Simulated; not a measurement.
Species: Lr III. Configuration: [Xe] 4f14 5d10 5f14 6s1.75 6p6 7s1 6f0.25 (fractional occupations, a model configuration). All-electron calculation, Dirac Kohn-Sham, PBE, spin-unpolarised, spherical densities, finite nucleus; open shells fill j = l - 1/2 first; Fermi nuclear charge, rms radius 5.95 fm (estimated from 0.836 A^(1/3) + 0.57 fm). Program: a radial shooting solver on a logarithmic mesh with Libxc functionals.

Unscreened Slater integrals over Kohn-Sham orbitals (cm^-1). Large and small components are both included. Empty in this configuration: 6f7/2.

integral,value
"F0(6f5/2,6f5/2)",31918
"F2(6f5/2,6f5/2)",17235
"F4(6f5/2,6f5/2)",11366
"F0(6f5/2,7s1/2)",39401
"G3(6f5/2,7s1/2)",7240.5
"F0(6f5/2,5f7/2)",40969
"F2(6f5/2,5f7/2)",2953.3
"F4(6f5/2,5f7/2)",808.23
"G2(6f5/2,5f7/2)",550.29
"G4(6f5/2,5f7/2)",416.46
"G6(6f5/2,5f7/2)",321.65
"F0(6f5/2,5f5/2)",40991
"F2(6f5/2,5f5/2)",2811.6
"F4(6f5/2,5f5/2)",761.23
"G0(6f5/2,5f5/2)",525.48
"G2(6f5/2,5f5/2)",537.87
"G4(6f5/2,5f5/2)",405.08
"F0(6f5/2,6f7/2)",31801
"F2(6f5/2,6f7/2)",17190
"F4(6f5/2,6f7/2)",11345
"G2(6f5/2,6f7/2)",17188
"G4(6f5/2,6f7/2)",11344
"G6(6f5/2,6f7/2)",8343.0
"F0(7s1/2,7s1/2)",67134
"F0(7s1/2,5f7/2)",84764
"G3(7s1/2,5f7/2)",4775.0
"F0(7s1/2,5f5/2)",84999
"G3(7s1/2,5f5/2)",4497.5
"F0(7s1/2,6f7/2)",39108
"G3(7s1/2,6f7/2)",6970.8
"F0(5f7/2,5f7/2)",200370
"F2(5f7/2,5f7/2)",99117
"F4(5f7/2,5f7/2)",64744
"F6(5f7/2,5f7/2)",47572
"F0(5f7/2,5f5/2)",203490
"F2(5f7/2,5f5/2)",100750
"F4(5f7/2,5f5/2)",65859
"G2(5f7/2,5f5/2)",100540
"G4(5f7/2,5f5/2)",65752
"G6(5f7/2,5f5/2)",48340
"F0(5f7/2,6f7/2)",40687
"F2(5f7/2,6f7/2)",2935.5
"F4(5f7/2,6f7/2)",826.91
"F6(5f7/2,6f7/2)",460.60
"G0(5f7/2,6f7/2)",595.50
"G2(5f7/2,6f7/2)",605.32
"G4(5f7/2,6f7/2)",453.98
"G6(5f7/2,6f7/2)",349.73
"F0(5f5/2,5f5/2)",206740
"F2(5f5/2,5f5/2)",102550
"F4(5f5/2,5f5/2)",67119
"F0(5f5/2,6f7/2)",40711
"F2(5f5/2,6f7/2)",2800.4
"F4(5f5/2,6f7/2)",784.05
"G2(5f5/2,6f7/2)",596.99
"G4(5f5/2,6f7/2)",445.00
"G6(5f5/2,6f7/2)",342.47
"F0(6f7/2,6f7/2)",31686
"F2(6f7/2,6f7/2)",17149
"F4(6f7/2,6f7/2)",11325
"F6(6f7/2,6f7/2)",8332.0

Run time: the calculation behind this took 0.22 s (wall time) on one thread of Intel Xeon Platinum 8375C. The host was shared with other jobs, which can slow a run.
